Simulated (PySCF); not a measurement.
One of the candidates below gave these computed data.

All candidates are C7H10N2.

- Dipole: 4.42 D [PBE0/pcSseg-1]
- Rotational structure: rotational constants A, B, C: 1.907, 1.431, 1.211 GHz [GFN2-xTB]
- 13C NMR: chemical shifts (computed TMS as zero) by class: 122.1 (2 C), 37.7 (2 C), 37.1 (1 C), 13.5 (2 C) ppm [GIAO PBE0/pcSseg-1]
- NMR, other nuclei: isotropic shieldings of nuclei other than C and H, by class: -40 (2 N) ppm [GIAO PBE0/pcSseg-1]
- 1H NMR: chemical shifts (computed TMS as zero) by class: 1.81 (4 H), 1.55 (6 H) ppm [GIAO PBE0/pcSseg-1]

The electronic properties come from PySCF, for the isolated species, density fitting. Levels stand in brackets. Geometry: GFN2-xTB, one conformer, isolated molecule. NMR values are class means; diastereotopic atoms form classes of their own.

Problem. Which candidate is it?
A. `CCC(C#N)(C#N)CC`
B. `C=CC/N=C/C#CCN`
C. `C=Cn1nccc1CC`

Solution. A. It is `CCC(C#N)(C#N)CC`. Numbering: `[CH3:1][CH2:2][C:3]([C:4]#[N:5])([C:6]#[N:7])[CH2:8][CH3:9]`. Its formula, C7H10N2, gives 4 degrees of unsaturation: 0 rings and 4 π bonds in the structure found. 7 carbons fall into 4 classes; from least to most shielded: nitrile carbon [C4/C6] (122.1 ppm, 2 C), chain CH2 carbon [C2/C8] (37.7 ppm, 2 C), sp3 carbon next to a nitrile [C3] (37.1 ppm), methyl carbon [C1/C9] (13.5 ppm, 2 C). Hydrogen classes from least to most shielded: 4 H on 2 chain CH2 carbons, C2/C8 (1.81 ppm), 6 H on 2 methyl carbons, C1/C9 (1.55 ppm). The other shieldings belong to: -40 ppm, nitrile nitrogen [N5/N7]. The optimised geometry has point group C2v and is an asymmetric top.

The others, at the same levels:
- `C=CC/N=C/C#CCN` fails: it has 7 carbon classes against 4; its computed 13C shifts are 146.6 (1 C), 146.4 (1 C), 120.1 (1 C), 103.0 (1 C), 89.4 (1 C), 73.0 (1 C), 36.3 (1 C) ppm, 1H shifts are 7.71 (1 H), 6.61 (1 H), 5.41 (1 H), 5.26 (1 H), 4.45 (2 H), 3.72 (2 H), 0.96 (2 H) ppm and rotational constant A is 5.535 GHz (against 1.907 GHz).
- `C=Cn1nccc1CC` fails: it has 7 carbon classes against 4; its computed 13C shifts are 148.5 (1 C), 144.3 (1 C), 133.6 (1 C), 111.3 (1 C), 107.3 (1 C), 22.8 (1 C), 18.8 (1 C) ppm, 1H shifts are 7.59 (1 H), 7.07 (1 H), 6.54 (1 H), 6.14 (1 H), 5.13 (1 H), 2.77 (2 H), 1.18 (3 H) ppm and rotational constant A is 2.190 GHz (against 1.907 GHz).

Each candidate is one conformer, not necessarily the lowest. The conformers computed, where there is a choice (atom-mapped SMILES and torsion angles):
- `[CH3:1][CH2:2][C:3]([C:4]#[N:5])([C:6]#[N:7])[CH2:8][CH3:9]`: C1–C2–C3–C4 59°, C2–C3–C8–C9 180°
- `[CH2:1]=[CH:2][CH2:3]/[N:4]=[CH:5]/[C:6]#[C:7][CH2:8][NH2:9]`: C1–C2–C3–N4 131°, C2–C3–N4–C5 -120°, H–N9–C8–C7 -59°, H–N9–C8–C7 59°
- `[CH2:1]=[CH:2][n:3]1[n:4][cH:5][cH:6][c:7]1[CH2:8][CH3:9]`: C1–C2–N3–N4 0°, C6–C7–C8–C9 -97°

Timing: 3 timed runs behind this (PBE0/pcSseg-1 NMR shielding; inputs of 19 atoms) took 32 to 34 s of wall time each, on one thread of Arm Neoverse V1 (where recorded). Some hosts were shared with other jobs.
